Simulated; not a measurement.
A structure relaxed at PBE0-D4/def2-TZVP, charge 0, multiplicity 1:

Cartesian coordinates in Å:
```
O 2.431 1.613 0.505
C 1.483 0.934 0.548
N 0.522 0.229 0.670
Ge -0.852 -0.547 -0.264
H -1.662 -1.332 0.768
H -0.240 -1.470 -1.325
H -1.682 0.573 -0.903
```

(1) Give its formula and SMILES.

(2) Point group (tolerance 0.08 Å, 0.16 Å for H)?

(3) Summarise the bond lengths by kind.

Results:

(1) CH3GeNO, `O=C=[N][GeH3]`.

(2) Cs.

(3) 1 × C–O 1.167 Å; 1 × C–N 1.198 Å; 1 × Ge–N 1.833 Å; 3 × Ge–H 1.529 to 1.534 Å.

Results of the Gaussian-basis code of the program.

Wall times of runs on this molecule (7 atoms): PBE0-D4/def2-TZVP relaxation, 21 s; PBE0-D4/def2-TZVP vibrational analysis, 85 s. They ran on 2 threads of AMD EPYC 7R13. The hosts were shared with other jobs. The program was a development build.
